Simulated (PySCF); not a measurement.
Polarisability and C₆ of At (astatine, neutral)

[Xe] 4f14 5d10 6s2 6p5, 2P determinant. All numbers are calculated (PySCF 2.14, scalar relativity through the core potential, in aug-cc-pwCVQZ-PP with ECP60MDF (10s10p8d6f4g1h, 169 functions)). Coupled (time-dependent) response in atomic units; α is the mean over directions.

| method | mean α (bohr³) | α xx, yy, zz | C₆ (like pair) | S(−4) |
| --- | --- | --- | --- | --- |
| PBE | 41.91 | 37.49, 44.12, 44.12 | 521.7 | 377.8 |

S(−4) is the Cauchy moment in α(ω) = α(0) + S(−4) ω² + …

Reference α: 42 ± 4 bohr³ (recommended; Schwerdtfeger and Nagle, table of static dipole polarizabilities (2023 update)). Published C₆: 351.0 (Gould and Bucko (2016)).

Spin-orbit coupling is absent.

α(iu) at PBE:

```
u (hartree)  α(iu) (bohr³)
          0          41.91
     0.0500          40.99
      0.100          38.56
      0.200          31.73
      0.300          25.20
      0.500          16.21
      0.750          10.28
       1.00          7.189
       1.50          4.247
       2.00          2.899
       3.00          1.653
       5.00         0.7568
```

The components differ because the open shell of this determinant is not spherical; for a pure term their mean is the scalar polarisability.

Energies and moments cover only the electrons outside the core potential. Spin-orbit coupling, absent here, splits the open shell strongly.

Timing: the PySCF run behind this took 45 s of wall time on 2 threads of Arm Neoverse V2. The host was shared with other jobs, which can slow a run. Work shared with other runs, such as the integrals, isn't counted.
